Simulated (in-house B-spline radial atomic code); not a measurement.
Ionising Po2+ with different functionals

Computed with a B-spline radial code for spherical atoms: scalar-relativistic (spin-free X2C) Hamiltonian, Fermi nucleus of rms radius 5.5628 fm, spin-polarised at highest spin, spherical fractional occupations for the functionals, the average over the highest-spin determinants for Hartree-Fock. The ionisation energy is the difference of two self-consistent energies, [Xe] 4f14 5d10 6s2 6p2 → [Xe] 4f14 5d10 6s2 6p1, without Breit or QED terms; ε is the level of the shell that loses the electron (its least bound occupied spin orbital). There is no spin-orbit coupling in this Hamiltonian.

Hybrids are left out here: with spherical fractional occupations of an open shell their exact exchange keeps a self-interaction that integer-occupation calculations don't have.

```tsv
method	rung	ΔSCF (eV)	-ε(6p) (eV)
Hartree-Fock	Hartree-Fock	?	?
LDA VWN5	LDA	26.43	22.11
LDA PW92	LDA	26.42	22.10
LDA exchange-only	LDA	?	?
PBE	GGA	26.18	21.92
PBEsol	GGA	26.25	21.98
BLYP	GGA	26.03	21.70
RPBE	GGA	26.10	21.87
PW91	GGA	26.26	21.99
BP86	GGA	26.33	22.04
AM05	GGA	26.21	21.94
OLYP	GGA	26.03	21.79
TPSS	meta-GGA	26.13	21.93
SCAN	meta-GGA	26.43	22.33
r2SCAN	meta-GGA	26.42	22.27
revTPSS	meta-GGA	26.14	21.95
```

**Question.** What does LDA exchange-only give?

**Answer.** ΔSCF 25.39 eV, and -ε(6p) = 21.12 eV.

**Question.** What does Hartree-Fock give?

**Answer.** ΔSCF 25.63 eV, and -ε(6p) = 25.90 eV.

**Question.** How do they compare with the NIST value?

**Answer.** NIST lists 27.3 eV ± 0.7 (semi-empirical, ground level to ground level). Errors run from -1.91 to -0.87 eV. The correlated functionals all miss on the same side by more than they spread, so the cause is common to them (spin-orbit coupling, Breit-QED terms, multiplet and fine-structure energies, or a listed next ion that isn't the cheapest removal here) and closeness doesn't rank the functionals. Hartree-Fock also lacks correlation.

Cost: 16 timed runs behind this took 0.46 to 0.76 s of wall time each (median 0.51 s), on one thread (processor not recorded).
